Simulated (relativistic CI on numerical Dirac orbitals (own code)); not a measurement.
# Level scheme of Pa⁷⁹⁺

Computed by Dirac-Coulomb-Breit CI, separate exchange-only KLI orbitals for each configuration, model QED (radiative potential, 1s self-energy scaled to tabulated hydrogen-like ionisation energies), unscaled Slater integrals (own radial code, finite nucleus).

Configuration list (outside the closed core [Ne]): 3s2, 3s 3p, 3p2, 3s 3d, 3d2, 3p 3d, 3p 4s, 3d 4s, 3s 4s, 3s 4p, 3s 4d, 3s 4f, 3s 5s, 3s 5p, 4s2, 3s 5d. Levels of other configurations are missing.

```
No.  Configuration  Term  J   E (Ry)    %  Landé g
  1            3s2    1S  0    0.000   99         
  2          3s 3p   3P°  0   14.574  100         
  3          3s 3p   3P°  1   16.172   70    1.317
  4            3p2    3P  0   34.545   67         
  5          3s 3p   3P°  2   88.817  100    1.476
  6          3s 3p   1P°  1   92.404   69    1.132
  7            3p2    1D  2  106.820   48    1.117
  8            3p2    3P  1  107.348  100    1.478
  9          3s 3d    3D  1  109.211  100    0.482
 10          3s 3d    3D  2  111.009   55    1.114
 11          3p 3d   3F°  2  124.789   75    0.740
 12          3s 3d    3D  3  125.030  100    1.311
 13          3s 3d    1D  2  126.647   66    1.040
 14          3p 3d   3D°  1  128.348   51    0.809
 15          3p 3d   3P°  2  142.565   48    1.268
 16          3p 3d   3F°  3  142.933   48    1.091
 17            3p2    3P  2  182.211   66    1.306
 18            3p2    1S  0  184.120   67         
 19          3p 3d   3D°  2  200.440   52    1.033
 20          3p 3d   3F°  3  201.373   51    1.059
 21          3p 3d   3P°  0  201.415  100         
 22          3p 3d   3P°  1  201.433   56    1.070
 23          3p 3d   3F°  4  215.156  100    1.229
 24          3p 3d   3P°  2  216.255   44    1.206
 25          3p 3d   3D°  3  217.947   66    1.202
 26          3p 3d   1P°  1  219.206   63    1.061
 27            3d2    3F  2  219.803   70    0.763
 28            3d2    3P  0  222.459   65         
 29            3d2    3F  3  235.214  100    1.062
 30            3d2    3P  2  236.341   50    1.152
 31            3d2    1G  4  236.608   76    1.040
 32            3d2    3P  1  236.927  100    1.481
 33            3d2    3F  4  251.456   76    1.169
 34            3d2    1D  2  252.500   48    1.188
 35            3d2    1S  0  255.160   65         
 36          3s 4s    3S  1  394.792  100    1.978
 37          3s 4s    1S  0  396.348  100         
 38          3s 4p   3P°  0  402.323  100         
 39          3s 4p   3P°  1  402.453   67    1.312
 40          3p 4s   3P°  0  411.980  100         
 41          3p 4s   3P°  1  412.051   67    1.312
 42          3s 4p   3P°  2  432.512  100    1.484
 43          3s 4p   1P°  1  432.963   67    1.158
 44          3s 4d    3D  1  439.907  100    0.492
 45          3s 4d    3D  2  439.986   62    1.086
 46          3s 4d    3D  3  446.693  100    1.319
 47          3s 4d    1D  2  446.873   62    1.056
 48          3s 4f   3F°  2  450.819  100    0.658
 49          3s 4f   3F°  3  451.097   70    1.044
 50          3s 4f   3F°  4  453.756  100    1.237
 51          3s 4f   1F°  3  454.356   70    1.016
 52          3p 4s   3P°  2  486.728  100    1.480
 53          3p 4s   1P°  1  487.177   67    1.141
 54          3d 4s    3D  1  504.859  100    0.475
 55          3d 4s    3D  2  504.979   61    1.081
 56          3d 4s    3D  3  520.860  100    1.314
 57          3d 4s    1D  2  521.094   61    1.044
 58          3s 5s    3S  1  569.343  100    1.981
 59          3s 5s    1S  0  569.904  100         
 60          3s 5p   3P°  0  573.042  100         
 61          3s 5p   3P°  1  573.086   67    1.315
 62          3s 5p   3P°  2  588.140  100    1.487
 63          3s 5p   1P°  1  588.287   67    1.163
 64          3s 5d    3D  1  591.735  100    0.497
 65          3s 5d    3D  2  591.776   62    1.090
 66          3s 5d    3D  3  595.218  100    1.323
 67          3s 5d    1D  2  595.313   62    1.060
 68            4s2    1S  0  793.786  100
```

Energies count from the lowest computed level; ° marks odd parity.

The mean weight of the leading LS term, summed over parents, in these 68 levels is 78 %, and that of the leading jj configuration (from the same eigenvectors) 99 %, so jj coupling describes them better and the LS labels are nominal.

At this charge energies of transitions that change n are usually good to better than 1 %, and those within a shell (Δn = 0) to a few per cent.

LS names give the leading component of a level, which can be under half, so a name can repeat, a term be missing and a line seem to break the LS rules.

Time and hardware: the calculation behind this took 0.84 s on one thread (processor not recorded).
